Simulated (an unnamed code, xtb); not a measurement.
## C3H5LiZn: which of two structures lies lower

Structure X: `[Li][Zn]/[CH]=C\C`, a singlet. Structure Y: a singlet given by its coordinates. Both are isolated molecules in the gas phase, relaxed with B3LYP/6-31G*.

X (Å):

| atom | x (Å) | y (Å) | z (Å) |
| --- | --- | --- | --- |
| C | -0.8181 | -1.7576 | -0.6397 |
| C | -1.1018 | -0.9208 | 0.3727 |
| C | -0.0883 | -0.0729 | 1.0975 |
| Li | 3.1894 | -2.4458 | -2.3436 |
| Zn | 0.9613 | -2.0659 | -1.3999 |
| H | -1.6785 | -2.2980 | -1.0520 |
| H | -2.1283 | -0.8042 | 0.7420 |
| H | -0.0554 | -0.3068 | 2.1713 |
| H | 0.9161 | -0.2322 | 0.6848 |
| H | -0.3223 | 0.9983 | 1.0180 |

Y (Å):

```xyz
10

C    -0.7853   -0.3548    1.2166
C    -0.4168    0.6193    0.2795
C     0.3523    0.4610   -0.8903
Li    1.1193   -0.6582    2.2968
Zn    2.1804    0.1381    0.2890
H     0.4048    1.3052   -1.5738
H     0.3351   -0.5123   -1.3866
H    -0.6006    1.6540    0.5833
H    -1.4920   -0.0782    1.9984
H    -0.8490   -1.3971    0.8931
```

Close contacts (Å): C1–C2 1.40, C1–Li4 2.21, C2–C3 1.41, C3–Zn5 2.20, Li4–Zn5 2.41, C1–H9 1.09, C1–H10 1.09, C2–H8 1.09, C3–H6 1.09, C3–H7 1.09.

Task: Estimate which is lower in electronic energy at CCSD(T)/def2-SVP + ΔMP2/def2-TZVPP, and by roughly how much.

Result: The CCSD(T)/def2-SVP + ΔMP2/def2-TZVPP calculation puts structure Y lower, by 4.2 kcal/mol.

The same difference at several levels:

| level | geometry | E(Y) − E(X) (kcal/mol) | departure from the last row (kcal/mol) | job, with rough time for the two |
| --- | --- | --- | --- | --- |
| B3LYP/6-31G* | B3LYP/6-31G* | −6.5 | −2.3 | optimisation, 62 s |
| HF/def2-SVP | B3LYP/6-31G* | +3.7 | +7.9 | part of the CCSD(T) run |
| MP2/def2-SVP | B3LYP/6-31G* | −2.3 | +1.9 | part of the CCSD(T) run |
| CCSD(T)/def2-SVP | B3LYP/6-31G* | −1.5 | +2.6 | single point |
| CCSD(T)/def2-SVP + ΔMP2/def2-TZVPP | B3LYP/6-31G* | −4.2 |  | single point, 57 s |

HF/def2-SVP puts the two in the other order. The largest departure from CCSD(T)/def2-SVP + ΔMP2/def2-TZVPP is that of HF/def2-SVP, 7.9 kcal/mol. Levels run at GFN2-xTB geometries aren't shown. The last row adds to CCSD(T) the change of the MP2 difference between the two basis sets, here −2.6 kcal/mol.

With harmonic frequencies from B3LYP/6-31G* (ideal gas, rigid rotor, one conformer each, 298.15 K, 1 atm): on the last row, ΔE + ΔZPE = −4.2, ΔH = −4.6, ΔG = −3.1 kcal/mol.

The correlated steps freeze 8 core orbitals; the last core shell of Li and Zn is correlated, in a basis made for valence electrons. Mirror images aren't counted in ΔG. Programs: unnamed code; the last row on 2 threads of Arm Neoverse V1 on a shared host.

Timing: 12 timed runs behind this (inputs of 10 atoms), on 2 threads of Arm Neoverse V1. The machines were shared, so the times are rough. The unnamed code was a development build.
